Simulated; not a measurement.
Reactions of `C#CC(=O)[SiH3]`.

Program: an electronic-structure code. Geometries: PBE0-D4/def2-TZVP. ΔE: electronic, gas phase. CCSD(T)/CBS adds triple-zeta CCSD(T) − MP2 to the extrapolated MP2 energy (def2 sets, frozen cores). Functionals use def2-TZVPP. B3LYP here is the variant with VWN-RPA as its local correlation; programs differ in this. def2 core potentials past Kr. For I, Se outer-core shells are correlated without core-valence functions, which leaves a few kJ/mol of doubt a bond. Scalar relativity is left out up to krypton. One conformer a species, not always the lowest.

| reaction | PBE-D4 (kJ/mol) | B3LYP-D4 (kJ/mol) | HF/CBS(def2) (kJ/mol) | ωB97X-V (kJ/mol) |
| --- | --- | --- | --- | --- |
| `C#CC(=O)[SiH3]` + HI → `[SiH3]I` + `C#CC=O` | -93 | -94 | -112 | -99 |
| `C#CC(=O)[SiH3]` + `CC=S` → `CC([SiH3])=S` + `C#CC=O` | -7 | -7 | -6 | -8 |
| `C#CC(=O)[SiH3]` + `CC1N[SiH2]1` → `CC1[SiH2]N1[SiH3]` + `C#CC=O` | -70 | -84 | -101 | -83 |
| `C#CC(=O)[SiH3]` + `C[SeH]` → `[SiH3]C[SeH]` + `C#CC=O` | -9 | -10 | -13 | -13 |
| `C#CC(=O)[SiH3]` + `C=C(C)[SiH3]` → `C=C(C)[SiH2][SiH3]` + `C#CC=O` | -27 | -18 | -12 | -20 |
| `C#CC(=O)[SiH3]` + `NC(N)(F)F` → `NC(F)(F)N[SiH3]` + `C#CC=O` | -50 | -59 | -70 | -62 |

Problem. Give the CCSD(T)/CBS values in the same order. (Estimate.)

Solution. The calculation gave: -102, -10, -85, -16, -19, -62 kJ/mol.

Largest T1 diagnostic: 0.016, for `CC=S`.

Wall-clock times of runs on species here (2 to 15 atoms): PBE-D4/def2-TZVPP single point (14 runs), 0.4 to 7.5 s each; PBE0-D4/def2-TZVP vibrational analysis (12 runs), 3.6 s to 4.9 min each. They ran on 2 to 4 threads of various AMD EPYC, Arm Neoverse and Intel Xeon processors (where recorded). Some hosts were shared, and the program was a development build.
